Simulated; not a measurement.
Values are calculated unless marked as measured or tabulated.
Species: B I. Configuration: [He] 2s2 2p1.

Code: a radial shooting solver on a logarithmic mesh with Libxc functionals. Model: non-relativistic Kohn-Sham, LDA (Slater exchange, Perdew-Wang correlation), spin-polarised, spherical densities, point nucleus; open shells are filled with parallel spins first.

Energy parts (hartree):
total: -24.35246
kinetic: 24.17155
electron-nucleus: -56.51523
Hartree: 11.52748
exchange-correlation: -3.53627

Orbitals (lengths in bohr, moments of r in powers of bohr; r(90%) holds 90 % of the orbital's charge):
| orbital | occ. | eigenvalue (hartree) | <r^4> | r(90%) | <1/r> |
|---|---|---|---|---|---|
| 1s up | 1 | -6.56310 | 0.06045 | 0.599 | 4.611 |
| 1s down | 1 | -6.55062 | 0.05975 | 0.597 | 4.618 |
| 2s up | 1 | -0.36017 | 40.66 | 3.11 | 0.7405 |
| 2s down | 1 | -0.31895 | 46.13 | 3.21 | 0.7233 |
| 2p up | 1 | -0.15059 | 98.81 | 3.83 | 0.6104 |
| 2p down | 0 | -0.11353 | 141.1 | 4.16 | 0.5797 |
| 3s up | 0 | -0.00594 | 37830 | 16.5 | 0.1427 |

The highest occupied level is 2p up at -4.098 eV. Virial ratio -V/T = 2.00748. The electron density at the nucleus is 70.95 e/bohr^3. Summed over all electrons, <r^2> = 16.15 bohr^2, which gives a Langevin (diamagnetic) susceptibility term of -12.8 x 10^-6 cm^3/mol. Spin moment in Bohr magnetons: 1.

Time and hardware: the calculation behind this needed 0.11 s on one thread (processor not recorded).
